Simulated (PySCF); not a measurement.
**Radial density of Po⁺ (polonium, charge +1)**

B2PLYP, [Xe] 4f14 5d10 6s1 6p3 7s1, high-spin 6S determinant (an excited configuration). Calculation: PySCF 2.14, in aug-cc-pVQZ-PP with ECP60MDF (7s7p5d3f2g, 92 functions); a scalar-relativistic core potential. This is the valence pseudo-density: the core potential removes the inner electrons and smooths the orbitals near the nucleus.

| r (bohr) | 4πr²ρ (e/bohr) | 4πr²(ρα − ρβ) |
| --- | --- | --- |
| 0.00480 | 2.076e-05 | 0.0000 |
| 0.00807 | 5.123e-05 | 0.0000 |
| 0.0136 | 0.0001105 | 0.0000 |
| 0.0228 | 0.0002074 | 0.0000 |
| 0.0384 | 0.0003059 | 0.0000 |
| 0.0646 | 0.0004011 | 0.0001 |
| 0.109 | 0.001026 | 0.0001 |
| 0.183 | 0.009499 | 0.0004 |
| 0.307 | 0.2226 | 0.0117 |
| 0.517 | 6.171 | 0.3063 |
| 0.870 | 23.22 | 0.1388 |
| 1.46 | 8.617 | 1.2583 |
| 2.46 | 2.257 | 1.9506 |
| 4.14 | 0.4962 | 0.4953 |
| 6.96 | 0.09049 | 0.0905 |
| 11.7 | 0.001205 | 0.0012 |

Energies and moments cover only the electrons outside the core potential. Spin-orbit coupling, which splits the p, d and f shells strongly at this Z, is absent. Spin-orbit coupling is strong in this species (close to jj coupling), so the high-spin LS determinant is a model state, not a physical level. The outer electron is Rydberg-like, and this basis confines it to a smaller radius and binds it less than a complete one would.
